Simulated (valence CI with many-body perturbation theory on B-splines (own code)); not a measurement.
**Valence orbitals of Cn⁶²⁺**

Method: valence CI with perturbative core correlation (CI+MBPT): four valence electrons over a frozen Dirac-Fock core [Kr] 4d10, radial functions for each j: 7 s, 7 p, 7 d, 7 f, 4 g, 2 h, with the one-electron correlation potential Σ1 (screened to all orders), the two-electron term Σ2, the three-electron term Σ3, Breit, model QED; selected single and double excitations, second order for the rest, scaled by the run's own slope (own B-spline code, finite nucleus).

No measured spectrum was set against this ion. As an estimate, large intervals hold to a few tenths of a per cent, small ones and those within an open d or f shell to about a per cent. The list stops below the first excitations out of the core. The start configuration was taken from a lighter ion of the sequence.

These are the spectroscopic orbitals of the CI (the correlating ones are not listed), shaped by the core and the other valence electrons. h is the expectation value of the core's Dirac-Fock operator, without the valence repulsion; Σ1 is computed up to l = 3 at one energy for each symmetry, that of its lowest orbital but kept below the first core excitation, so for empty shells it is not the orbital's own correlation shift; Breit and QED include the response of the core.

| Orbital | h (hartree) | Σ1 (cm⁻¹) | Breit (cm⁻¹) | QED (cm⁻¹) | ⟨r⟩ (bohr) |
| --- | --- | --- | --- | --- | --- |
| 5s1/2 | -130.35 | -23637 | 32735 | 22426 | 0.3906 |
| 6s1/2 | -83.77 | -8272 | 16094 | 11342 | 0.6088 |
| 7s1/2 | -58.478 | -4172 | 9164 | 6640 | 0.8723 |
| 5p1/2 | -126.15 | -23940 | 49237 | 4992 | 0.3910 |
| 6p1/2 | -81.537 | -8695 | 25321 | 2625 | 0.6111 |
| 7p1/2 | -57.141 | -4412 | 14228 | 1543 | 0.8790 |
| 5p3/2 | -112.76 | -15573 | 20087 | 5047 | 0.4408 |
| 6p3/2 | -74.531 | -6647 | 10882 | 2778 | 0.6705 |
| 7p3/2 | -52.997 | -3573 | 7714 | 1674 | 0.9493 |
| 5d3/2 | -106.55 | -17453 | 18131 | -693 | 0.4380 |
| 6d3/2 | -71.141 | -7473 | 10102 | -353 | 0.6742 |
| 7d3/2 | -50.946 | -4039 | 6137 | -204 | 0.9597 |
| 5d5/2 | -104.14 | -15937 | 12219 | 193 | 0.4495 |
| 6d5/2 | -69.84 | -6897 | 6737 | 135 | 0.6878 |
| 7d5/2 | -50.16 | -3738 | 4187 | 91.2 | 0.9756 |
| 4f5/2 | -160.1 | -33968 | 17188 | -3314 | 0.2227 |
| 5f5/2 | -97.171 | -18068 | 7862 | -1153 | 0.4325 |
| 4f7/2 | -158.34 | -31966 | 7427 | -2053 | 0.2268 |
| 5f7/2 | -96.421 | -17136 | 3714 | -659 | 0.4368 |
| 5g7/2 | -90.32 |  | 710 | -528 | 0.4040 |
| 5g9/2 | -90.06 |  | -917 | -317 | 0.4062 |

Among the shells of the start configuration 4f4, Σ1 is largest in size for 4f5/2, where it is 0.097 % of h.

Lowest root of each symmetry, sizes in configuration state functions:

```
 J  Parity  Roots  Reference  Variational  Second order  Change by selected CI (cm⁻¹)  Change by second order (cm⁻¹)
 0    even      7         30         7491         16800                        -11048                             -1
 1    even      8         72        17554         13097                         -7063                             -1
 2    even     18        116        26610         19465                         -8446                             -1
 3    even     14        126        26758         59393                         -7346                             -5
 4    even     20        137        27271         40468                         -6975                             -5
 5    even     15        120        26637         49060                         -5898                             -4
 6    even     14        100        26190          9407                         -6319                             -2
 7    even      8         70        21319          5976                         -6064                             -1
 8    even      8         49        16335         23974                         -6055                             -1
 9    even      3         26        10446         15239                         -5775                             -2
10    even      2         14         5549           700                         -6086                             -1
 1     odd      1         61         7583         23236                         -8720                             -6
 2     odd      1         87         9764         38764                         -9058                            -10
 3     odd      1         99        11411         56330                        -10040                            -16
 4     odd      1         98        10206         35231                         -7100                            -11
 5     odd      1         86         9689         32453                         -7877                             -9
```

The calculation behind this took 92 s (wall time) on one thread of Intel Xeon at 2.3 GHz. The host was shared with other jobs.
